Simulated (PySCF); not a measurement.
A species of formula C3H7ClSi has this rotational fingerprint, computed with PBE0-D3(BJ)/def2-SVP geometry optimisation, gas phase (PySCF 2.14.0):

| Property | Result |
| --- | --- |
| Rotational constants | A = 4018, B = 2533, C = 1806 MHz |
| Dipole components | \|μa\| = 1.33 D, \|μb\| = 1.26 D, \|μc\| = 0.00 D |
| Inertial defect | -45.40 u·Å² |
| κ | -0.34 |

**Question.** Which candidate fits, each taken in the one conformer that was computed?
A. `[CH2:1]=[CH:2][SiH2:3][CH2:4][Cl:5]` with C1–C2–Si3–C4 -126°, C2–Si3–C4–Cl5 -60°
B. `C[Si]1(Cl)CC1`

**Answer.** B. It is C[Si]1(Cl)CC1, an asymmetric top. The candidates at the same level (rigid rotor, commonest isotopes):

```csv
SMILES,A (MHz),B (MHz),C (MHz),μa (D),μb (D),μc (D),Δ (u·Å²),point group,rotor
C=C[SiH2]CCl,5979,1520,1312,1.09,0.66,0.94,-31.59,C1,near-prolate asymmetric top
C[Si]1(Cl)CC1,4018,2533,1806,1.33,1.26,0.00,-45.40,near Cs,asymmetric top
```

`C=C[SiH2]CCl` has A 49 % too high. No structure here is proved a minimum.

Cost: of two timed runs behind this (PBE0-D3(BJ)/def2-SVP geometry optimisation; inputs of 12 atoms), the shorter took 30 s of wall time and the longer 49 s, on one thread of Arm Neoverse V1 or Arm Neoverse V2. The hosts were shared, so the times are rough.
